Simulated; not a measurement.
Dipole-allowed excitations along the series with 101 electrons in [Rn] 5f14 7s1. Method: scalar-relativistic Kohn-Sham, LDA (Slater exchange, Perdew-Wang correlation), spin-polarised, spherical densities, finite nucleus; open shells are filled with parallel spins first (spin-orbit coupling, left out, can overturn this in heavy ions); Fermi nuclear charge, rms radius of each element as measured or else 0.836 A^(1/3) + 0.57 fm; computed with a radial shooting solver on a logarithmic mesh with Libxc functionals. Time-dependent linear response with the Hartree and adiabatic LDA kernel, continuum included through the Sternheimer equations, no spin-orbit coupling, so fine structure and intercombination lines are absent. Lines are the poles of the dipole polarisability below minus the highest occupied eigenvalue, found on a grid refined at the orbital gaps; the lowest seven at most are given, and weak or close lines can be missed. The first line takes the name of the lowest orbital gap if no other gap lies below it; otherwise a line is named after a gap within 0.6 % of it, if that gap stands alone.

| species | -e(HOMO) (eV) | lowest orbital gap (eV) | first line (eV) | f | static alpha (bohr^3) |
|---|---|---|---|---|---|
| Lr2+ | 18.963 | 7s-7p 6.936 | 6.928 (7s-7p) | 1.07 | 23.03 |
| Rf3+ | 28.811 | 7s-7p 8.981 | 9.003 (7s-7p) | 1.12 | 14.99 |

Estimate the first line of No+, its oscillator strength and the static polarisability.

Answer. 4.845 eV (7s-7p), f = 0.962, alpha = 41.62 bohr^3.

Time and hardware: 3 timed runs behind this took 18 to 33 s of wall time each, on one thread (processor not recorded).
